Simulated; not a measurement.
Species: Pa2+. Configuration: [Rn] 5f0.5 6d1 7p1.5 (fractional occupations, a model configuration). Method: scalar-relativistic Kohn-Sham, BLYP, spin-unpolarised, spherical densities, point nucleus; computed with a radial shooting solver on a logarithmic mesh with Libxc functionals.

Radial electron density D(r) = 4 pi r^2 rho(r):

| r (bohr) | D(r) (e/bohr) |
|---|---|
| 0.001986 | 48.84 |
| 0.002735 | 68.50 |
| 0.003766 | 91.19 |
| 0.005186 | 113.2 |
| 0.007085 | 127.9 |
| 0.009757 | 130.2 |
| 0.01344 | 121.0 |
| 0.0185 | 115.4 |
| 0.02548 | 133.8 |
| 0.03509 | 168.5 |
| 0.04833 | 174.8 |
| 0.06655 | 146.0 |
| 0.09165 | 151.0 |
| 0.1262 | 169.9 |
| 0.1738 | 121.8 |
| 0.2394 | 108.8 |
| 0.3296 | 117.4 |
| 0.4539 | 63.25 |
| 0.6251 | 39.20 |
| 0.8609 | 28.05 |
| 1.176 | 13.92 |
| 1.62 | 8.507 |
| 2.23 | 3.636 |
| 3.072 | 1.123 |
| 4.23 | 0.5870 |
| 5.825 | 0.1775 |
| 8.022 | 0.01438 |
| 11.05 | 0.0002068 |

D(r) has 4 maxima, at r = 0.00872, 0.0429, 0.120, 0.297 bohr, and minima at 0.0176, 0.0762, 0.212 bohr, inside which lie 1.85, 10.90, 30.09 electrons.

Cost: the calculation behind this took 0.22 s on one thread (processor not recorded).
